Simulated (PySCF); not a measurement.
Species: Hf(C5H4vinyl)Cl3, C7H7Cl3Hf (singlet state).
Z-matrix (Å and degrees, PBE0-D3(BJ)/def2-SVP geometry), rows numbered from 1:
```
Hf
C   1  2.4796
C   2  1.4625  1  114.73
C   3  1.3384  2  125.54  1   -82.94
C   2  1.4257  1   73.45  3   121.36
C   5  1.4132  1   73.92  2  -115.75
C   6  1.4178  1   73.52  5  -115.08
C   7  1.4132  1   73.04  6  -115.50
H   3  1.0944  2  115.10  1    95.24
H   4  1.0918  3  120.81  2   179.25
H   4  1.0933  3  122.22  2     0.38
H   5  1.0893  1  117.62  2   121.41
H   6  1.0892  1  118.15  5   122.52
H   7  1.0898  1  118.12  6   122.25
H   8  1.0882  1  118.39  2  -122.17
Cl  1  2.3588  2   95.11  5    73.40
Cl  1  2.3539  2  142.03  5   -48.81
Cl  1  2.3609  2   98.45  5  -178.14
```

Definitions: NICS(0) = −σiso at the ring centroid; NICS(1) = −σiso and NICS(1)zz = −σzz at ±1 Å along the ring normal z. Level: GIAO B3LYP/pcSseg-1 (def2-TZVP on Hf) (PySCF, non-relativistic apart from core potentials, gas phase) on the PBE0-D3(BJ)/def2-SVP geometry, one conformer. Atoms past krypton carry core potentials. Spin–orbit coupling is left out although an atom past zinc is present.

Ring bond lengths (Å): C2–C5 1.426, C5–C6 1.413, C6–C7 1.418, C7–C8 1.413, C8–C2 1.426.

What do the NICS probes read (ppm)?

```
          ring                   type  NICS(0)  NICS(1), two faces  NICS(1)zz, two faces  rms pucker (Å)  centre to ring atoms, mean (Å)
C2–C5–C6–C7–C8  5-membered carbocycle    -16.3       -10.3 / -23.6         -26.6 / -23.3            0.00                            1.21
```

What can be read from them?

- C2–C5–C6–C7–C8: mean NICS(1)zz -25.0 ppm, shielded. C2, C5, C6, C7, C8 have four or more neighbours; no verdict on aromaticity is drawn. The two faces differ by 3.3 ppm, so no symmetry operation interchanges them.

How do the values depend on the level or the medium?

```tsv
level	NICS(0), C2–C5–C6–C7–C8	mean NICS(1)zz, C2–C5–C6–C7–C8
B3LYP/pcSseg-1 (def2-TZVP on Hf), gas	-16.3	-25.0
PBE0/pcSseg-1 (def2-TZVP on Hf), gas	-16.6	-26.2
```

The geometry is the same throughout.

The run took 1.7 min on an AMD EPYC with one thread, shared host with 64 logical CPUs at a one-minute load of 56, and the process peaked at 1.5 GiB of memory. This is the whole shielding run at B3LYP/pcSseg-1 (def2-TZVP on Hf), SCF included.
